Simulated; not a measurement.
Species: Ra69+. Configuration: [Ar] 3d1 (the NIST ground configuration). Calculated with a radial shooting solver on a logarithmic mesh with Libxc functionals: non-relativistic Kohn-Sham, PBE, spin-polarised, spherical densities, point nucleus; open shells are filled with parallel spins first (spin-orbit coupling, left out, can overturn this in heavy ions); relativity is left out, which matters for an element this heavy.

Radial electron density D(r) = 4 pi r^2 rho(r):

r (bohr),D(r) (e/bohr),spin D(r)
0.00169,13.07,-0.000130
0.00189,15.78,-0.000157
0.002097,18.74,-0.000186
0.002346,22.44,-0.000222
0.002603,26.41,-0.000261
0.002911,31.29,-0.000309
0.003256,36.85,-0.000362
0.003613,42.62,-0.000417
0.004042,49.47,-0.000480
0.004485,56.37,-0.000541
0.005016,64.28,-0.000605
0.00561,72.52,-0.000663
0.006225,80.26,-0.000703
0.006963,88.41,-0.000713
0.007726,95.50,-0.000670
0.008642,102.2,-0.000521
0.009666,107.7,-0.000189
0.01073,111.3,0.000403
0.012,113.4,0.00157
0.01331,113.6,0.00349
0.01489,112.3,0.00709
0.01665,109.8,0.0134
0.01848,107.1,0.0233
0.02067,104.8,0.0412
0.02312,104.3,0.0711
0.02565,106.2,0.116
0.02869,111.3,0.193
0.03184,118.6,0.304
0.03561,128.1,0.485
0.03983,137.4,0.755
0.0442,143.6,1.11
0.04943,144.9,1.64
0.05485,139.9,2.29
0.06135,127.6,3.16
0.06862,109.9,4.19
0.07614,92.13,5.25
0.08517,75.73,6.38
0.0945,66.28,7.29
0.1057,63.66,7.95
0.1182,67.07,8.12
0.1312,71.73,7.76
0.1467,73.53,6.83
0.1628,69.22,5.59
0.1821,57.88,4.08
0.2037,42.36,2.67
0.226,27.83,1.60
0.2528,15.21,0.811
0.2805,7.444,0.375
0.3138,2.881,0.139
0.3509,0.9079,0.0423
0.3894,0.2535,0.0116
0.4356,0.05038,0.00229
0.4833,0.008770,0.000401
0.5406,0.0009927,0.0000462

D(r) has 3 maxima, at r = 0.0128, 0.0479, 0.143 bohr, and minima at 0.0224, 0.104 bohr, inside which lie 1.95, 10.67 electrons.

Cost: the run behind this needed 0.1 s of wall time on one thread (processor not recorded).
